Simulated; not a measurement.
The numbers below are computed, except where a source is named.
Problem. The mean radii <r> (bohr) of the occupied orbitals of an atom or ion are listed with their occupations. Code: a radial shooting solver on a logarithmic mesh with Libxc functionals. Model: scalar-relativistic Kohn-Sham, XLYP, spin-polarised, spherical densities, finite nucleus; Fermi nuclear charge, rms radius of each element as measured or else 0.836 A^(1/3) + 0.57 fm.

| orbital | occ. | <r> |
|---|---|---|
| 1s up | 1 | 0.01504 |
| 1s down | 1 | 0.01504 |
| 2s up | 1 | 0.06326 |
| 2s down | 1 | 0.06326 |
| 2p up | 3 | 0.05799 |
| 2p down | 3 | 0.05799 |
| 3s up | 1 | 0.1632 |
| 3s down | 1 | 0.1632 |
| 3p up | 3 | 0.1660 |
| 3p down | 3 | 0.1659 |
| 3d up | 5 | 0.1506 |
| 3d down | 5 | 0.1506 |
| 4s up | 1 | 0.3566 |
| 4s down | 1 | 0.3567 |
| 4p up | 3 | 0.3816 |
| 4p down | 3 | 0.3816 |
| 4d up | 5 | 0.3986 |
| 4d down | 5 | 0.3985 |
| 4f up | 7 | 0.4067 |
| 4f down | 7 | 0.4064 |
| 5s up | 1 | 0.7649 |
| 5s down | 1 | 0.7639 |
| 5p up | 3 | 0.8614 |
| 5p down | 3 | 0.8610 |
| 5d up | 5 | 1.041 |
| 5d down | 3 | 1.045 |
| 6s up | 1 | 1.725 |
| 6s down | 1 | 1.738 |
| 6p up | 3 | 2.121 |
| 6p down | 3 | 2.135 |

Name the element and its charge. Open shells, if any, are filled with parallel spins first.

Solution. Z = 86, radon, charge +2: Rn2+ in [Xe] 4f14 5d8 6s2 6p6. The 1s radius gives Z: for a bare nucleus <r> = (2 gamma + 1)/(2Z) with gamma = sqrt(1 - (Z/c)^2), 0.01487 bohr for Z = 86, and screening makes it slightly larger (0.01504 here). The occupations add up to 84, and the charge is Z minus that.

Timing: the calculation behind this needed 0.41 s on one thread (processor not recorded).
